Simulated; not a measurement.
Results of a calculation; reference values are marked as such.
Question: Isoelectronic series with 12 electrons, each ion in its NIST ground configuration. Code: a radial shooting solver on a logarithmic mesh with Libxc functionals. Model: Dirac Kohn-Sham, PBE, spin-unpolarised, spherical densities, point nucleus. Total energies (hartree) and mean radii <r> (bohr) (* marks an orbital that is empty in some or all of the ions):

ion    configuration  E (hartree)   3p1/2*   3s1/2    2p3/2
Rn74+       [Ne] 3s2  -16303.2424   0.1396  0.1497  0.05936
No90+       [Ne] 3s2  -24483.2127   0.1080  0.1168  0.04887
Ds98+       [Ne] 3s2  -29693.1777  0.09495  0.1031  0.04477

Estimate the row of Pu82+ ([Ne] 3s2).

Answer: E (hartree) -20077.7728; 3p1/2* 0.1227; 3s1/2 0.1321; 2p3/2 0.05367.

Cost: 4 timed runs behind this needed 0.05 s of wall time each, on one thread (processor not recorded).
